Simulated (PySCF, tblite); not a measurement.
Isomers of C4H15NSSi2, one GFN2-xTB conformer each. Single-point energies are computed at PBE0/pcSseg-1 (PySCF, gas phase, no added dispersion term), electronic only.

| SMILES | GFN2-xTB relative energy (kJ/mol) |
| --- | --- |
| CS[C@@H](C)[Si@@H](C)[SiH2]N | 229.4 |
| CC[Si@@H](S[SiH3])N(C)C | 0.0 |

Conformers: `[CH3:1][S:2][C@@H:3]([CH3:4])[Si@@H:5]([CH3:6])[SiH2:7][NH2:8]` with C1–S2–C3–C4 80°, S2–C3–Si5–C6 176°, C3–Si5–Si7–N8 75°, Si5–Si7–N8–H -43° and 178°; `[CH3:1][CH2:2][Si@@H:3]([S:4][SiH3:5])[N:6]([CH3:7])[CH3:8]` with C1–C2–Si3–S4 147°, C2–Si3–S4–Si5 50°, C2–Si3–N6–C7 44°.

Q: What does PBE0/pcSseg-1 give for the same structures?

A: 
```csv
SMILES,PBE0/pcSseg-1 E (Eh),PBE0/pcSseg-1 (kJ/mol),GFN2-xTB (kJ/mol),point group
CC[Si@@H](S[SiH3])N(C)C,-1192.73471,0.0,0.0,C1
CS[C@@H](C)[Si@@H](C)[SiH2]N,-1192.70079,89.1,229.4,C1
```

Both levels put the same isomer lowest. As drawn, the higher has an N–H bond and an Si–Si bond, which the lower lacks.

Q: Which frontier levels, dipoles and rotational constants go with these structures?

A: 
```tsv
SMILES	HOMO (eV, PBE0/pcSseg-1)	LUMO (eV)	dipole (D)	A, B, C (MHz)
CC[Si@@H](S[SiH3])N(C)C	-6.48	0.32	2.56	1302, 867.1, 657.2
CS[C@@H](C)[Si@@H](C)[SiH2]N	-6.34	-0.18	1.86	1392, 797.1, 594.3
```

Q: What happens when harmonic zero-point energies from GFN2-xTB frequencies are added?

A: 
```json
{"SMILES": "CC[Si@@H](S[SiH3])N(C)C", "ZPE (kJ/mol)": "477.2", "electronic (kJ/mol)": "0.0", "with ZPE (kJ/mol)": "0.0"}
{"SMILES": "CS[C@@H](C)[Si@@H](C)[SiH2]N", "ZPE (kJ/mol)": "471.9", "electronic (kJ/mol)": "89.1", "with ZPE (kJ/mol)": "83.8"}
```

The zero-point energies span 5.3 kJ/mol. The order is unchanged.

Wall times with 23 atoms in the input: PBE0/pcSseg-1 NMR shielding in PySCF (2 runs), 68 s to 2.6 min each. They ran on one thread of Arm Neoverse V1 or Intel Xeon at 2.5 GHz. The hosts were shared with other jobs, which can slow a run.
